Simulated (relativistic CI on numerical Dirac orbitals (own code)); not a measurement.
# Sensitivity of the levels of Po37+ to α

Method of calculation: Dirac-Coulomb-Breit CI, separate exchange-only KLI orbitals for each configuration, derivatives by finite differences, unscaled Slater integrals, QED left out (own radial code, finite nucleus).

Configurations in the expansion (outside the closed core [Ar] 3d10): 4s2 4p6 4d10 4f, 4s2 4p6 4d9 4f2, 4s2 4p6 4d10 5s, 4s2 4p5 4d10 4f2, 4s2 4p6 4d10 5p, 4s 4p6 4d10 4f2, 4s2 4p6 4d10 5d, 4s2 4p6 4d9 4f 5s. Levels of other configurations are missing.

With x = (α/α₀)² − 1 an excitation energy changes as ω = ω₀ + qx; K = 2q/ω₀ is the relative enhancement. Terms are leading LS components, so labels can repeat.

Lowest level 4s2 4p6 4d10 4f 2F°_5/2.

```csv
Level,ω₀ (cm⁻¹),q (cm⁻¹),K
4s2 4p6 4d10 4f 2F°_7/2,69673,65530,1.88
4s2 4p6 4d9 4f2 4F_3/2,1952696,17840,0.0183
4s2 4p6 4d9 4f2 4F_5/2,1957090,12700,0.013
4s2 4p6 4d9 4f2 4G_7/2,1979441,15420,0.0156
4s2 4p6 4d9 4f2 2K_13/2,2000758,5305,0.0053
4s2 4p6 4d9 4f2 4H_9/2,2010342,12180,0.0121
4s2 4p6 4d9 4f2 4D_5/2,2013518,16040,0.0159
4s2 4p6 4d9 4f2 4F_7/2,2022193,68690,0.0679
4s2 4p6 4d9 4f2 4I_11/2,2025402,8231,0.00813
4s2 4p6 4d9 4f2 4D_3/2,2033523,25600,0.0252
4s2 4p6 4d9 4f2 4F_9/2,2038273,78000,0.0765
4s2 4p6 4d9 4f2 4G_7/2,2041637,20430,0.02
4s2 4p6 4d9 4f2 2F_5/2,2046808,74970,0.0733
4s2 4p6 4d9 4f2 4K_15/2,2048973,68570,0.0669
4s2 4p6 4d9 4f2 4P_1/2,2050735,25900,0.0253
4s2 4p6 4d9 4f2 4D_7/2,2060811,74450,0.0723
4s2 4p6 4d9 4f2 4H_11/2,2061571,71690,0.0696
4s2 4p6 4d9 4f2 4H_9/2,2067057,18830,0.0182
4s2 4p6 4d9 4f2 4H_13/2,2071743,70920,0.0685
4s2 4p6 4d9 4f2 4K_17/2,2077744,86100,0.0829
4s2 4p6 4d9 4f2 4D_5/2,2079806,76640,0.0737
4s2 4p6 4d9 4f2 2H_9/2,2083844,70760,0.0679
4s2 4p6 4d9 4f2 4I_13/2,2093304,69090,0.066
```

At this charge energies of transitions that change n are usually good to better than 1 %, and those within a shell (Δn = 0) to a few per cent. Terms inside the open d or f shell come out too wide with unscaled integrals, by 10 to 20 % near the neutral atom and by less at high charge.
